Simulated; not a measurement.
All-electron atom: Ag2+ in [Kr] 4d9. Calculated with a radial shooting solver on a logarithmic mesh with Libxc functionals: scalar-relativistic Kohn-Sham, TASK exchange with Perdew-Wang LDA correlation, spin-polarised, spherical densities, finite nucleus; open shells are filled with parallel spins first (spin-orbit coupling, left out, can overturn this in heavy ions); meta-GGA in the generalised Kohn-Sham scheme; Fermi nuclear charge, rms radius 4.5454 fm.

Unscreened Slater integrals over Kohn-Sham orbitals (hartree). They are taken over the spin-up orbitals.

integral,value
"F0(4d,4d)",0.70619
"F2(4d,4d)",0.35295
"F4(4d,4d)",0.23100
"F0(4d,4p)",0.78576
"F2(4d,4p)",0.38889
"G1(4d,4p)",0.49129
"G3(4d,4p)",0.30011
"F0(4d,4s)",0.81088
"G2(4d,4s)",0.36255
"F0(4p,4p)",0.89811
"F2(4p,4p)",0.47024
"F0(4p,4s)",0.93604
"G1(4p,4s)",0.63499
"F0(4s,4s)",0.97978

Derived for the open shells (J is the average intra-shell exchange parameter used in DFT+U). 4d: Racah B = F2/49 - 5 F4/441 = 0.004584 hartree, C = 35 F4/441 = 0.01833 hartree, C/B = 4.00, F4/F2 = 0.654, J = (F2 + F4)/14 = 0.04171 hartree.

Cost: the calculation behind this took 0.26 s of wall time on one thread of Arm Neoverse N1. The host was shared with other jobs, which can slow a run.
